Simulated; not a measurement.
Isolated molecules relaxed with PBE0-D4/def2-TZVP; ΔE leaves out vibrations. CCSD(T)/CBS adds triple-zeta CCSD(T) − MP2 to the extrapolated MP2 energy (def2 sets, frozen cores). DFT in def2-TZVPP. def2 core potentials past Kr. For Sn outer-core shells are correlated without core-valence functions, which leaves a few kJ/mol of doubt a bond. One conformer a species, not always the lowest. Close contacts that the SMILES don't draw, and that count in the energies: O···B 1.68 Å in `BCO`.

Reaction (redistribution): `[CH3][Al]([CH3])[OH]` + `B[CH2][SnH3]` → `[CH3][Al]([CH3])[SnH3]` + `BCO`

Question: Is it downhill or uphill in electronic energy at CCSD(T)/CBS, and by how much? (An estimate is asked.)

Answer: Computed: Uphill: ΔE = +2.24 eV.

Question: What do these levels give: PBE-D4, PBE0-D4, ωB97M-V, B2PLYP, PBE, r2SCAN, HF/def2-TZVPP, SCS-MP2/def2-TZVPP, CCSD/def2-TZVPP, CCSD(T)/def2-TZVPP, HF/def2-QZVPP, CCSD/CBS(def2)? (Best estimate.)

Answer: The calculation gave: PBE-D4 1.94, PBE0-D4 2.01, ωB97M-V 2.16, B2PLYP 2.23, PBE 1.93, r2SCAN 2.13, HF/def2-TZVPP 2.34, SCS-MP2/def2-TZVPP 2.29, CCSD/def2-TZVPP 2.23, CCSD(T)/def2-TZVPP 2.20, HF/def2-QZVPP 2.36, CCSD/CBS(def2) 2.26 eV.

Largest T1 diagnostic among the species: 0.012.

From PBE to PBE0 (25 % exact exchange), in def2-TZVPP and without D4, ΔE moves by +0.08 eV.

Wall-clock times of runs on species here (8 to 13 atoms): PBE-D4/def2-TZVPP single point (4 runs), 1.5 to 5.5 s each; CCSD(T)/def2-TZVPP single point (4 runs), 20 s to 4.9 min each. They ran on 2 to 4 threads of Arm Neoverse V1 or Arm Neoverse V2 (where recorded). Some hosts were shared, so the times are rough. The program was a development build.
